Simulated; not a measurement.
**Worked example: the enthalpy of CH3I + C3H7I → I2 + C4H10**

Species: CH3I (methyl iodide) `CI`, singlet; C3H7I (2-iodopropane) `CC(C)I`, singlet; I2 (iodine), singlet; C4H10 (isobutane) `CC(C)C`, singlet. The partners trade CH3 for I: I–CH3 and C–I bonds give way to I–I and C–CH3.

Shapes, held fixed at every level: PBE0-D4/def2-TZVP. Programs: an electronic-structure code. The zero-point and thermal terms to 298 K, harmonic and unscaled (PBE0-D4/def2-TZVP), stand in the table.

At r2SCAN0-D4/def2-TZVPP; 1 Eh = 2625.50 kJ/mol:

| species | energy (Eh) | H(298 K) − E (kJ/mol) | tabulated ΔfH (kJ/mol) |
| --- | --- | --- | --- |
| CH3I | -337.694323 | 107.0 | +15.0 |
| C3H7I | -416.300824 | 263.1 | -40.3 |
| I2 | -595.613020 | 11.4 | +62.4 |
| C4H10 | -158.400299 | 362.7 | -135.4 |

Q: Work out the reaction enthalpy at 298 K from the calculation and from the table of heats.

A: 
1. Electronic: (-595.613020) + (-158.400299) − [(-337.694323) + (-416.300824)] = -0.018172 Eh = -47.7 kJ/mol.
2. Zero-point and thermal: (11.4) + (362.7) − [(107.0) + (263.1)] = +4.0 kJ/mol.
3. Computed ΔH = -43.7 kJ/mol.
4. From the heats of formation (Active Thermochemical Tables, CRC Handbook of Chemistry and Physics): (62.4) + (-135.4) − [(15.0) + (-40.3)] = -47.7 kJ/mol.
5. Computed less tabulated: +4.0 kJ/mol. Tabulated heats carry uncertainties of their own.

For atoms past krypton def2 sets carry core potentials with scalar relativity.

Wall times with 2 to 14 atoms in the input: r2SCAN0-D4/def2-TZVPP single point (4 runs), 1 to 3.7 s each; PBE0-D4/def2-TZVP vibrational analysis (4 runs), 3.5 s to 2 min each. They ran on 4 threads of various Arm Neoverse and Intel Xeon processors. Launch command: `dft run in.yaml --threads 4 --pin off --events-out ev --progress --plain --max-ram 10444MiB`. This isn't a like-for-like benchmark. The hosts were shared with other jobs. The program was a development build.
